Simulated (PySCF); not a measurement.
# Unknowns

Gas phase, averaged over atoms made equivalent by symmetry, fast rotation or ring inversion, non-relativistic Hamiltonian, a single conformation. Shielding tensors at PBE0/pcSseg-1 (GIAO); structure optimised with GFN2-xTB; PySCF.

δ = σ(ref) − σ, references computed at the same level: ¹H (σ = 31.72 ppm) and ¹³C (σ = 186.93 ppm) against TMS. Splittings of carbon signals by F and P are missing where no couplings were computed. Where no couplings were computed, multiplicities follow the n + 1 count of equivalent neighbours, and m marks all less simple cases (inequivalent or close neighbours, rings, F or P nearby). Shifts are as computed. Against solution values, carbons near 30 ppm lie about +3 ppm off and those near 130 ppm about +5 ppm. Of 1211 compounds with measured shifts, 218 miss one by over three times the rms of a fit or turn the order of signals round; such compounds aren't used in these exercises.

Task: C$_{6}$H$_{10}$FN. ¹H NMR (300 MHz, computed): δ 7.25 (m, 1H), 5.00 (m, 2H), 4.39 (m, 1H), 4.15 (m, 1H), 2.41 (m, 2H), 2.22 (s, 3H). ¹³C{¹H} NMR (computed): δ 173.6 (C), 150.3 (CH), 98.0 (CH2), 89.6 (CH2), 47.6 (CH2), 22.2 (CH3). What is it?

Result: SMILES C=C/N=C(\C)CCF. Rings plus π bonds: 2 (no ring in the answer). 6 carbon signals for 6 carbons: no two carbons are equivalent. Carbon types of the structure: 1 × C, 1 × CH, 3 × CH2, 1 × CH3, which accounts for all hydrogens. δC 173.6: C=N carbon. δC 150.3: alkene CH; as expected for a trigonal carbon in a double bond. δC 98.0: terminal =CH2 carbon. δC 89.6: sp3 CH2 bonded to F; deshielded by the electronegative neighbour.

The data come from this structure; uniqueness wasn't tested.

Task: C$_{3}$H$_{4}$F$_{3}$NO. ¹H NMR (600 MHz, computed): δ 7.99 (d, 1H), 7.55 (d, 1H), 6.13 (s, 2H). ¹³C{¹H} NMR (computed): δ 154.7 (CH2), 131.0 (C), 87.3 (CH2). What is it?

Result: `FC(OCN=C)(F)F`. Rings plus π bonds: 1 (no ring in the answer). 3 carbon signals for 3 carbons: no two carbons are equivalent. Carbon types of the structure: 1 × C, 2 × CH2, which accounts for all hydrogens. δC 154.7: C=N carbon. δC 131.0: CF3 carbon; 4 electronegative neighbours deshield it. δC 87.3: sp3 CH2 bonded to N and O; 2 electronegative neighbours deshield it. δH 6.13: hydrogen on an sp3 CH2 bonded to N and O; its carbon carries N and O, which withdraws density.

This is the structure that produced the data.

Task: C$_{3}$H$_{7}$FN$_{2}$Si$_{2}$. ¹H NMR (300 MHz, computed): δ 6.64 (m, 1H), 5.17 (s, 3H), 5.12 (m, 2H), 4.50 (d, 1H). ¹³C{¹H} NMR (computed): δ 154.0, 125.9, 76.3. Identify the compound.

Result: SMILES N#C/C=C\N([SiH3])[SiH2]F. The formula gives 3 degrees of unsaturation (no ring in the answer). 3 carbon signals for 3 carbons: no two carbons are equivalent. Carbon types of the structure: 1 × C, 2 × CH, leaving 5 H on heteroatoms. δC 154.0: alkene carbon bearing nitrogen; an sp2 carbon further deshielded by the attached heteroatom. δC 125.9: nitrile carbon; typical of a nitrile. δC 76.3: β carbon of an enol-ether or enamine type C=C; the O or N lone pair pushes π density onto this β carbon and shields it. δH 6.64: hydrogen on an alkene carbon bearing nitrogen; olefinic region.

The data come from this structure; uniqueness wasn't tested.

Run times: 3 timed runs behind this (PBE0/pcSseg-1 NMR shielding; inputs of 12 to 18 atoms) took 34 to 50 s of wall time each, on one thread of Intel Xeon Platinum 8259CL or Intel Xeon Platinum 8375C (where recorded). Some hosts were shared, so the times are rough.
